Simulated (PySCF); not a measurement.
This PySCF input asks for the NMR shieldings of `C[Si@@H]([SiH3])COCCC#N`, C$_{5}$H$_{13}$NOSi$_{2}$; the geometry comes from GFN2-xTB.

```python
import basis_set_exchange as bse
import numpy as np
from pyscf import gto, dft
from pyscf.prop import nmr

atoms = """
C     2.822053   -1.893434   -0.089937
Si    1.701661   -0.577590    0.718305
Si    2.330512    1.625178    0.378332
C    -0.032956   -0.699858   -0.095793
O    -0.600253    0.580561    0.144715
C    -1.788796    0.857421   -0.542713
C    -3.014984    0.147061    0.066928
C    -4.215680    0.537117   -0.619912
N    -5.160473    0.853263   -1.180408
H     2.947271   -1.712448   -1.154292
H     3.810211   -1.879316    0.358880
H     2.425139   -2.898569    0.025611
H     1.518069   -0.988183    2.125522
H     3.778873    1.795291    0.559658
H     1.684409    2.560403    1.299040
H     2.042877    2.086701   -0.984250
H    -0.660094   -1.490367    0.331845
H     0.025052   -0.881033   -1.177373
H    -1.925843    1.940668   -0.474375
H    -1.695596    0.578557   -1.603622
H    -3.098942    0.416065    1.123398
H    -2.902921   -0.938103   -0.011979
"""
names = dict.fromkeys(["C", "Si", "O", "N", "H"], "pcSseg-1")
basis = {el: gto.basis.parse(bse.get_basis(n, elements=[el], fmt="nwchem")) for el, n in names.items()}
mol = gto.M(atom=atoms, basis=basis, charge=0, verbose=0)
mf = dft.RKS(mol, xc="PBE0")
mf.grids.level = 2
mf.grids.alignment = dft.numint.BLKSIZE   # the property module wants whole blocks of grid points
mf.conv_tol = 1e-9
mf.kernel()

calc = nmr.RKS(mf)   # GIAO
C = mf.mo_coeff
Co = C[:, mf.mo_occ > 0]
resp = mf.gen_response(singlet=True, hermi=2)
def vind(x):   # induced exchange potential for any number of trial vectors
    d = np.einsum("pi,xij,qj->xpq", C, 2 * x.reshape(-1, C.shape[1], Co.shape[1]), Co, optimize=True)
    return np.einsum("xpq,pi,qj->xij", resp(d - d.transpose(0, 2, 1)), C, Co, optimize=True).ravel()
mo1, _ = nmr.rhf.solve_mo1(calc, with_cphf=vind)
sigma = calc.kernel(mo1)
for i, s in enumerate(sigma):   # ppm
    w = np.linalg.eigvalsh((s + s.T) / 2)
    print("%2d %-2s iso %8.1f  s11 %8.1f  s22 %8.1f  s33 %8.1f" % (i, mol.atom_pure_symbol(i), w.mean(), *w))
```

Problem. What are the results?

Solution. 
```
 0 C  iso    193.2  s11    189.4  s22    193.1  s33    197.2
 1 Si iso    385.0  s11    341.7  s22    399.4  s33    414.0
 2 Si iso    465.2  s11    455.9  s22    461.1  s33    478.7
 3 C  iso    123.7  s11     79.4  s22    108.9  s33    182.7
 4 O  iso    297.9  s11    261.6  s22    289.0  s33    343.3
 5 C  iso    111.3  s11     78.1  s22     89.4  s33    166.3
 6 C  iso    171.2  s11    150.8  s22    177.7  s33    185.1
 7 C  iso     65.8  s11    -49.1  s22    -47.2  s33    293.7
 8 N  iso    -35.5  s11   -207.6  s22   -202.7  s33    303.9
 9 H  iso     31.6  s11     27.0  s22     29.6  s33     38.2
10 H  iso     31.6  s11     26.7  s22     28.5  s33     39.6
11 H  iso     31.4  s11     26.3  s22     28.9  s33     38.9
12 H  iso     27.2  s11     24.0  s22     25.6  s33     32.0
13 H  iso     28.5  s11     24.8  s22     26.1  s33     34.5
14 H  iso     28.2  s11     24.4  s22     26.7  s33     33.6
15 H  iso     28.3  s11     24.9  s22     27.1  s33     33.0
16 H  iso     27.9  s11     22.9  s22     29.1  s33     31.6
17 H  iso     29.0  s11     25.1  s22     28.8  s33     33.3
18 H  iso     27.4  s11     21.9  s22     28.0  s33     32.3
19 H  iso     28.3  s11     23.4  s22     29.4  s33     32.1
20 H  iso     29.5  s11     24.4  s22     29.5  s33     34.6
21 H  iso     28.9  s11     23.3  s22     30.4  s33     32.9
```

These numbers come from an equivalent density-fitted implementation of the same equations, which agrees with the script to about 0.01 ppm for H and up to a few tenths of a ppm for heavy atoms, so last digits may differ.

Problem. Turn these shieldings into chemical shifts. References, each an isolated molecule treated in the same way: 13C (σref 186.93), 29Si (σref 349.16), 1H (σref 31.72) vs TMS; H2O for 17O (σref 336.08); NH3 for 15N (σref 267.73).

Solution. Averaging equivalent atoms: C 7: 121.1; C 5: 75.6; C 3: 63.3; C 6: 15.7; C 0: -6.3; Si 1: -35.9; Si 2: -116.1; O 4: 38.1; N 8: 303.2; H 12: 4.54; H 18: 4.31; H 16: 3.85; H 19: 3.42; H 13/14/15: 3.38; H 21: 2.84; H 17: 2.68; H 20: 2.20; H 9/10/11: 0.19 ppm. Experimental scales use liquid or dissolved standards, which lie at an offset from isolated NH3 (liquid NH3: subtract about 20 ppm) and H2O (liquid H2O: subtract about 36 ppm). Unscaled 15N shifts of sp2 nitrogen come out 20 to 40 ppm too high even then.

Size and cost of the density-fitted run: 232 basis functions, 2 min wall time on 1 thread of an Arm Neoverse N1, shared host; peak memory 1.1 GiB.
